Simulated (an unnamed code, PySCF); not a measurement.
This unnamed-code input computes a r2SCAN/def2-TZVPD energy:

Unnamed-code input:
```yaml
crystal:
  periodic: [false, false, false]
  atoms:
    - {symbol: B, position_ang: [-0.23132054, -0.00707101, 0.79386884]}
    - {symbol: B, position_ang: [0.19449812, 0.00594542, -0.66749799]}
    - {symbol: H, position_ang: [-0.56449004, -0.01725533, 1.93727311]}
    - {symbol: H, position_ang: [0.34513607, 1.04103276, -1.28389129]}
    - {symbol: H, position_ang: [0.40346607, -1.01814949, -1.28523605]}
basis:
  gaussian:
    orbitals: def2-TZVPD
hamiltonian:
  xc: {name: r2SCAN}
total_charge: -1
output: {forces: true}
```

### Question
Write the same calculation for PySCF and say what it gives.

### Answer

```python
from pyscf import gto, scf, dft

mol = gto.M(
    atom='''
    B    -0.23132054   -0.00707101    0.79386884
    B     0.19449812    0.00594542   -0.66749799
    H    -0.56449004   -0.01725533    1.93727311
    H     0.34513607    1.04103276   -1.28389129
    H     0.40346607   -1.01814949   -1.28523605
    ''',
    basis='def2-tzvpd',
    charge=-1,
    spin=0,
    verbose=4,
)

mf = dft.RKS(mol, xc='r2scan').density_fit(auxbasis='def2-universal-jkfit')
mf.grids.level = 4
mf.conv_tol = 1e-9
mf.max_cycle = 100
mf.max_memory = 1500
mf.kernel()
if not mf.converged:
    mf = mf.newton()
    mf.kernel(mf.make_rdm1())
mf.analyze()
```
It gives -51.40218 Eh, and the unnamed code -51.40215 Eh, a difference of 0.03 mEh, from the treatment of integrals and grids.
